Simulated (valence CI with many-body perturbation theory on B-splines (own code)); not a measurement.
**Sensitivity of CI+MBPT for Rn72+**

Computed by relativistic CI+MBPT: four valence electrons over a frozen Dirac-Fock core [Ne], a basis of 6 s, 6 p, 5 d, 3 f, 1 g functions for each j, with the one-electron correlation potential Σ1 (screened to all orders), the two-electron term Σ2, the three-electron term Σ3, Breit, model QED; selected single and double excitations, second order for the rest, scaled by the run's own slope (own B-spline code, finite nucleus).

No measured spectrum was set against this ion. As an estimate, large intervals hold to a few tenths of a per cent, small ones and those within an open d or f shell to about a per cent.

The reference run has the lowest level (3s^2 3p1/2^2) J=0 and an ionisation energy of 9609.58 eV. Its largest variational space holds 10000 state functions.

Levels are named by their leading jj configuration (3d3/2^4 stands for four electrons in 3d with j = 3/2), which in mixed levels can hold well under half, so a name can repeat and another be missing.

Reference levels: (3s^2 3p1/2 3p3/2) J=1 5901060, (3s^2 3p1/2 3p3/2) J=2 5988590, (3s 3p1/2^2 3p3/2) J=2 7654970, (3s 3p1/2^2 3p3/2) J=1 7902590, (3s^2 3p1/2 3d3/2) J=2 8048830, (3s^2 3p1/2 3d3/2) J=1 8511980, (3s^2 3p1/2 3d5/2) J=2 9559650, (3s^2 3p1/2 3d5/2) J=3 9578280, (3s 3p1/2^2 3d3/2) J=1 9846910, (3s 3p1/2^2 3d3/2) J=2 9921660, (3s 3p1/2^2 3d5/2) J=3 11311800, (3s 3p1/2^2 3d5/2) J=2 11449900 cm⁻¹.

Problem. Rank these changes by the mean size of the shift of these levels, smallest first.
A. scale of Σ1 1 → 0.9
B. logarithmic knot step 0.27 → 0.2; screening of Σ1 on → off
C. scale of Σ2 1 → 0.8

Solution. B (22 cm⁻¹), A (130 cm⁻¹), C (480 cm⁻¹).

Run times: 4 timed runs behind this needed 14 to 15 s of wall time each, on one thread of Arm Neoverse V1. The hosts were shared with other jobs, which can slow a run.
